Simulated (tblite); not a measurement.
Compound: C8H5F2N3.
Numbering: `[F:1][c:2]1[cH:3][cH:4][cH:5][c:6](-[n:7]2[n:8][cH:9][c:10]([F:11])[n:12]2)[cH:13]1` (hydrogens: H14 on C3; H15 on C4; H16 on C5; H17 on C9; H18 on C13)

The geometry is computed with GFN2-xTB (gas phase).

**Question.** List the bond lengths, angles and torsions at this level.

**Answer.** 
| bond | length (Å) | order |
| --- | --- | --- |
| F1–C2 | 1.345 | single |
| C2–C3 | 1.385 | aromatic |
| C3–C4 | 1.385 | aromatic |
| C4–C5 | 1.383 | aromatic |
| C5–C6 | 1.390 | aromatic |
| C6–N7 | 1.394 | single |
| N7–N8 | 1.315 | aromatic |
| N8–C9 | 1.320 | aromatic |
| C9–C10 | 1.403 | aromatic |
| C10–F11 | 1.321 | single |
| C10–N12 | 1.319 | aromatic |
| C6–C13 | 1.390 | aromatic |
| C2–C13 | 1.381 | aromatic |
| N7–N12 | 1.319 | aromatic |
| C3–H14 | 1.078 | single |
| C4–H15 | 1.079 | single |
| C5–H16 | 1.078 | single |
| C9–H17 | 1.068 | single |
| C13–H18 | 1.077 | single |

Orders are formal, as drawn. A selection of angles:
| angle | degrees |
| --- | --- |
| F1–C2–C3 | 119.0 |
| F1–C2–C13 | 118.7 |
| C3–C2–C13 | 122.3 |
| C2–C3–C4 | 118.7 |
| C2–C3–H14 | 119.7 |
| C4–C3–H14 | 121.6 |
| C3–C4–C5 | 120.7 |
| C3–C4–H15 | 119.6 |
| C5–C4–H15 | 119.7 |
| C4–C5–C6 | 119.3 |
| C4–C5–H16 | 121.5 |
| C6–C5–H16 | 119.2 |
| C5–C6–N7 | 119.8 |
| C5–C6–C13 | 121.2 |
| N7–C6–C13 | 119.0 |
| C6–N7–N8 | 122.7 |
| C6–N7–N12 | 122.5 |
| N8–N7–N12 | 114.7 |
| N7–N8–C9 | 105.5 |
| N8–C9–C10 | 106.7 |
| N8–C9–H17 | 122.8 |
| C10–C9–H17 | 130.5 |
| C9–C10–F11 | 128.0 |
| C9–C10–N12 | 109.3 |
| F11–C10–N12 | 122.6 |
| N7–N12–C10 | 103.8 |
| C6–C13–H18 | 120.7 |
| C2–C13–C6 | 117.9 |
| C2–C13–H18 | 121.4 |

Torsions: C5–C6–N7–N8 180° (antiperiplanar).

The 13 heavy atoms lie in one plane (0.002 Å rms). The C–F distances run from 1.321 Å (C10–F11, drawn single) to 1.345 Å (F1–C2, drawn single), a spread of 0.024 Å. Of the pairs four or more bonds apart, N12···H16 is among the closest relative to their van der Waals radii: 2.46 Å, 89 % of the sum of Bondi's values. The 6-membered ring C2–C3–C4–C5–C6–C13 has internal angles of 117.9° to 122.3°; it is planar, 0.00 Å rms from its mean plane, widest ring torsion 0°. The C–C distances run from 1.381 Å (C2–C13, aromatic) to 1.403 Å (C9–C10, aromatic), a spread of 0.022 Å. The 3 C–N bonds span 1.319 Å (C10–N12, aromatic) to 1.394 Å (C6–N7, drawn single), a spread of 0.075 Å. The 5-membered ring N7–N8–C9–C10–N12 has internal angles of 103.8° to 114.7° (sum 540°, against 540° for a flat polygon); it is planar, 0.00 Å rms from its mean plane, widest ring torsion 0°.

Point group: Cs (every atom within 0.08 Å of its image). Its GFN2-xTB frequencies are all real (lowest 43 cm⁻¹). One conformer, not necessarily the lowest. 2 starts were optimised and ended at 0.00 and 0.07 kcal/mol (GFN2-xTB); the lowest of these is shown.

Wall times with 18 atoms in the input: GFN2-xTB geometry optimisation, 0.16 s; GFN2-xTB harmonic vibrations run, 0.8 s. They ran on one thread of Arm Neoverse V1. Each time covers all that its run computed. The hosts were shared with other jobs.
